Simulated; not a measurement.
Basis-set extrapolation for C2H4F2OSi, SMILES `F[SiH2]C1(F)CO1` (PBE0-D4/def2-TZVP geometry, frozen core, the Gaussian-basis code of the program). Multiplicity 1, RHF reference.

```tsv
	def2-TZVPP	def2-QZVPP
HF	-640.912413	-640.937723
MP2 correlation	-1.172672	-1.270658
CCSD(T) correlation	-1.241658	not run
```

Energies in hartree. Use E(X) = E(∞) + A·exp(−7.88·√X) for Hartree–Fock and E(X) = E(∞) + B·X^(−2.97) for correlation, with X = 3 and 4, and add CCSD(T) minus MP2 of the smaller set to the MP2 limit.

Problem. What is the CCSD(T) energy at the basis-set limit?

Solution. HF limit: -640.937723 + (-0.025310) × 0.13774 = -640.94121. MP2 limit: -1.270658 + (-0.097986) × 0.74074 = -1.34324. Higher-order term: -1.241658 − (-1.172672) = -0.06899. Total: -642.35344 hartree, 125.1 kcal/mol below CCSD(T)/def2-TZVPP.

Wall times of runs on this molecule (10 atoms): PBE0-D4/def2-TZVPP single point, 1.9 s; PBE0-D4/def2-TZVP vibrational analysis, 1.7 min. They ran on 4 threads of Intel Xeon Platinum 8559C. The hosts were shared with other jobs. The program was a development build.
